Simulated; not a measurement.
All-electron atom: Se+ in [Ar] 3d10 4s2 4p3.

All-electron calculation, Dirac Kohn-Sham, BLYP, spin-unpolarised, spherical densities, finite nucleus; open shells are shared between the two j in proportion to 2j + 1; Fermi nuclear charge, rms radius 4.14 fm. Program: a radial shooting solver on a logarithmic mesh with Libxc functionals.

Energy parts (hartree):
| part | energy |
|---|---|
| total | -2430.12636 |
| kinetic | 2488.48998 |
| electron-nucleus | -5854.76103 |
| Hartree | 1024.18441 |
| exchange-correlation | -88.03973 |

Orbitals (lengths in bohr, moments of r in powers of bohr):
orbital,occ.,eigenvalue (hartree),<r^4>,small-component weight
1s1/2,2,-459.8955,0.00001763,1.52e-02
2s1/2,2,-59.43192,0.003544,2.98e-03
2p1/2,2,-53.36716,0.002454,2.97e-03
2p3/2,4,-51.83122,0.002642,2.91e-03
3s1/2,2,-8.21554,0.2305,7.06e-04
3p1/2,2,-6.14238,0.2716,6.55e-04
3p3/2,4,-5.92612,0.2917,6.37e-04
3d3/2,4,-2.35139,0.5461,5.14e-04
3d5/2,6,-2.31845,0.5616,5.08e-04
4s1/2,2,-0.98325,19.23,1.03e-04
4p1/2,1,-0.57237,44.75,7.15e-05
4p3/2,2,-0.55592,48.10,6.92e-05

The highest occupied level is 4p3/2 at -15.127 eV. The electron density at the nucleus is 3.977e+04 e/bohr^3. For comparison, the ionisation energy in NIST's Atomic Spectra Database is 21.20 eV (measured). In exact Kohn-Sham theory the highest level is minus the ionisation energy, but local and semilocal functionals leave it too shallow, through self-interaction and a potential that decays too fast; potentials with the right tail come closer. The density falls to 0.001 e/bohr^3 at r = 3.92 bohr. Summed over all electrons, <r^2> = 31.17 bohr^2, which gives a Langevin (diamagnetic) susceptibility term of -24.7 x 10^-6 cm^3/mol.

Beside tabulated values, note that spin-unpolarised runs miss the spin-polarisation part of the exchange energy of open shells.

Timing: the calculation behind this took 0.16 s on one thread (processor not recorded).
